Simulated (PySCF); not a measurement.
Excitations are Tamm–Dancoff values on a coarser integration grid. The basis has no diffuse functions, so Rydberg states are missing or too high.

Cartesian coordinates (Å):
```xyz
11

Al     1.8309    -0.4471     0.0931
C      0.1089     0.0639    -0.6071
C     -0.8328     0.9331     0.2307
C     -1.1723    -0.4962     0.0157
H      1.9353    -0.7116     1.6524
H      3.1050    -0.6010    -0.8340
H      0.0188     0.2460    -1.6734
H     -1.4114     1.6817    -0.2944
H     -0.5118     1.2393     1.2188
H     -1.0852    -1.1744     0.8557
H     -1.9855    -0.7338    -0.6576
```
Charge 0, multiplicity 1.

### Question
Give the S1–T1 gap (TDA), brightest of the four lowest singlets (TDA) and dipole moment at the level PBE-D3(BJ)/def2-TZVP // B3LYP-D3(BJ)/def2-TZVP (PySCF 2.14.0).

### Answer

```
Quantity                                       Value
-------------------------------------------  -------
S1–T1 gap (TDA)                              0.27 eV
brightest of the four lowest singlets (TDA)  5.45 eV
dipole moment                                 1.00 D
```
